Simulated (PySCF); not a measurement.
A TDDFT job, as run on `C[C@]12C=C[C@H](C=C1)C2`.

Method: TDDFT CAM-B3LYP/def2-SVPD, vertical, gas phase, core orbitals frozen in the response (PySCF 2.14.0, density-fitted response routines).

Input of the driver that calls PySCF (job settings, then Cartesian coordinates in Å):

```
{"job": {"kind": "uv", "xc": "CAM-B3LYP", "basis": "def2-SVPD", "nstates": 8, "ntriplets": 3}, "charge": 0, "multiplicity": 1}
C      1.7232    -1.0652     0.6238
C      0.5149    -0.3223     0.1007
C     -0.5180    -1.1427    -0.6670
C     -1.6353    -0.4342    -0.7151
C     -1.3678     0.8746     0.0139
C     -0.3330     1.6057    -0.8286
C      0.7825     0.8943    -0.7810
C     -0.4380     0.3421     1.1187
H      2.3660    -0.3932     1.1893
H      1.4137    -1.8787     1.2774
H      2.2978    -1.4823    -0.2010
H     -0.3041    -2.1030    -1.0958
H     -2.5663    -0.6689    -1.1956
H     -2.2417     1.4482     0.3097
H     -0.5397     2.5071    -1.3739
H      1.7198     1.0685    -1.2743
H      0.0381     1.1296     1.7028
H     -0.9207    -0.3734     1.7843
```

The driver printed:

```
coarse grid: 14888 points
cycle   1  E = -310.2959855338  dE =  1.614e+00  |g| = 3.408e-01  |ddm| = 1.297e+01
cycle   2  E = -310.3141482770  dE = -1.816e-02  |g| = 2.595e-01  |ddm| = 2.176e+00
cycle   3  E = -310.3311458289  dE = -1.700e-02  |g| = 4.211e-02  |ddm| = 1.120e+00
cycle   4  E = -310.3315175921  dE = -3.718e-04  |g| = 2.216e-02  |ddm| = 3.246e-01
cycle   5  E = -310.3316297870  dE = -1.122e-04  |g| = 4.803e-03  |ddm| = 8.394e-02
cycle   6  E = -310.3316348183  dE = -5.031e-06  |g| = 2.002e-03  |ddm| = 1.881e-02
final grid: 143384 points
cycle   7  E = -310.4003776051  dE = -4.686e-05  |g| = 4.891e-03  |ddm| = 2.076e-01
cycle   8  E = -310.4003757786  dE =  1.827e-06  |g| = 5.749e-03  |ddm| = 3.409e-02
cycle   9  E = -310.4003838432  dE = -8.065e-06  |g| = 6.872e-04  |ddm| = 2.070e-02
cycle  10  E = -310.4003839459  dE = -1.027e-07  |g| = 2.662e-04  |ddm| = 3.166e-03
cycle  11  E = -310.4003839637  dE = -1.777e-08  |g| = 6.245e-05  |ddm| = 1.145e-03
cycle  12  E = -310.4003839646  dE = -9.044e-10  |g| = 7.801e-06  |ddm| = 2.431e-04
converged SCF energy = -310.4003839646

Static polarisability (au): isotropic 82.284, principal 72.543 79.236 95.072

Singlet excitations
state   eV       nm        f      main configurations
  1   5.0772    244.2   0.00007   H->L 0.98
  2   6.1037    203.1   0.03528   H-1->L 0.88, H->L+3 0.08
  3   6.4998    190.8   0.01835   H->L+1 0.81, H->L+2 0.10
  4   7.0774    175.2   0.04238   H->L+4 0.54, H-1->L+1 0.21, H->L+3 0.15
  5   7.1174    174.2   0.00002   H->L+2 0.81, H->L+1 0.08
  6   7.2105    171.9   0.18914   H->L+3 0.72, H->L+4 0.14
  7   7.2872    170.1   0.00892   H-2->L 0.91
  8   7.5224    164.8   0.00000   H-1->L+3 0.72

Triplet excitations (Tamm-Dancoff, eV): 3.4767 4.1179 6.0821
```

The SCF starts on a coarse grid; the energy jumps when the final grid takes over, and dE counts afresh there. The run used 240 basis functions and 12 SCF iterations for the ground state.

The run took 54 s of wall time on one thread, Arm Neoverse V2, on a shared host.

Question: What frontier levels and dipole did the ground state of this run have?

Answer: HOMO -7.72 eV, LUMO 0.73 eV, dipole 0.10 D.

Geometry: GFN2-xTB; no solvent, vibrations or thermal averaging.
